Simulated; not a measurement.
Input:

```yaml
crystal:
  periodic: [false, false, false]
  atoms:
    - { symbol: Ge, position_ang: [0.0, 0.0, 0.0] }
    - { symbol: O, position_ang: [1.1168, 0.0, 1.6228] }
    - { symbol: H, position_ang: [0.2072, -0.2814, 1.96] }
    - { symbol: H, position_ang: [1.7092, 0.0, 0.376] }
    - { symbol: F, position_ang: [-0.7913, 1.3709, -0.5594] }
    - { symbol: H, position_ang: [-0.73, -1.2648, -0.5162] }
basis:
  gaussian: { orbitals: def2-SVP }
hamiltonian:
  xc: pbe0
relax:
  f_tol: 0.15
  max_steps: 25
  restrain:
    - { distance: [1, 3], at: 1.01, k: 30.0 }
    - { distance: [0, 1], at: 2.97, k: 30.0 }
    - { distance: [0, 3], at: 2.75, k: 30.0 }
```

Launched with:

```bash
$ dft run input.yaml --threads 1 --pin off --max-ram 2048MiB --backend cpu --events-out ev --progress --plain --runs-dir out
```

Hardware: 1 thread of Arm Neoverse V1 (shared host).

Task: Roughly how long does this run take, and how much memory?

Result: 33 s, with a peak of 0.17 GiB, for 12 ionic steps.
